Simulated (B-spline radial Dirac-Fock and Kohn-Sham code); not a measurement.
Photoelectron lines of Hs⁴⁺ at 2630 eV

System: hassium as Hs⁴⁺, configuration 1s2 2s2 2p6 3s2 3p6 3d10 4s2 4p6 4d10 4f14 5s2 5p6 5d10 5f14 6s2 6p6 6d4 (predicted ground configuration).

Input of the calculation (task.json; shells as n, l, electrons):

```json
{"items": [{
  "Z": 108,
  "q": 4,
  "cfg": [[1, 0, 2], [2, 0, 2], [2, 1, 6], [3, 0, 2], [3, 1, 6], [3, 2, 10], [4, 0, 2], [4, 1, 6], [4, 2, 10], [4, 3, 14], [5, 0, 2], [5, 1, 6], [5, 2, 10], [5, 3, 14], [6, 0, 2], [6, 1, 6], [6, 2, 4]],
  "A": 269,
  "rrms": 5.9666,
  "do": ["binding", "quiet", "photo"],
  "hv": [97.2, 156.0, 226.0, 234.0, 323.0, 395.0, 513.0, 586.0, 598.0, 899.0, 977.0, 1230.0, 1690.0, 2440.0, 2630.0, 2770.0, 6520.0, 9780.0, 10500.0, 19500.0, 38400.0, 51100.0, 61500.0, 110000.0]
}]}
```

Run with: `python xray_run.py task.json out`

Method: a relativistic central-field model (Hartree-Slater potential of the initial state, Latter tail, multipole expansion of the photon field, Dirac-Fock thresholds). Computed with a B-spline atomic structure program. The asymmetry parameter β is from the dipole term alone. Kinetic energies are from the vacuum level. Open shells are spread statistically over j, without multiplet splitting.

The last column is dσ/dΩ = σ/(4π) · [1 − (β/2) P₂(cos θ)] at θ = 0° from the beam of unpolarised light.

```
  subshell  electrons  binding (eV)  kinetic (eV)  σ (kb)      β  dσ/dΩ (kb/sr)
N2 (4p1/2)          2        2450.0         180.0    8.63  -0.28          0.782
N3 (4p3/2)          4        1855.1         774.9    65.5   0.68           3.44
N4 (4d3/2)          4        1493.1        1136.9    94.6   0.62           5.20
N5 (4d5/2)          6        1393.2        1236.8     141   1.05           5.30
N6 (4f5/2)          6         916.0        1714.0     148   0.97           6.06
N7 (4f7/2)          8         887.9        1742.1     185   0.99           7.42
   O1 (5s)          2         714.0        1916.0    5.38   1.05          0.204
O2 (5p1/2)          2         611.1        2018.9    4.44   1.20          0.142
O3 (5p3/2)          4         449.0        2181.0    20.5   1.18          0.664
O4 (5d3/2)          4         297.7        2332.3    23.1   1.05          0.870
O5 (5d5/2)          6         273.9        2356.1    33.0   1.37          0.830
O6 (5f5/2)          6         96.46        2533.5    20.8   1.14          0.714
O7 (5f7/2)          8         92.07        2537.9    25.6   1.14          0.882
   P1 (6s)          2         160.4        2469.6    1.35   1.13         0.0468
P2 (6p1/2)          2         123.5        2506.5    1.04   1.33         0.0277
P3 (6p3/2)          4         90.98        2539.0    3.85   1.26          0.114
P4 (6d3/2)        1.6         50.24        2579.8    1.14   1.12         0.0400
P5 (6d5/2)        2.4         47.97        2582.0    1.56   1.41         0.0368
```

Branching ratios of the spin-orbit partners (statistical value in brackets): 4p 7.59 (2.00), 4d 1.49 (1.50), 4f 1.25 (1.33), 5p 4.61 (2.00), 5d 1.43 (1.50), 5f 1.23 (1.33), 6p 3.71 (2.00), 6d 1.38 (1.50).

Run: 5.4 s of CPU time on 1 thread of Intel(R) Xeon(R) 6975P-C (shared host), peak memory 0.48 GiB.
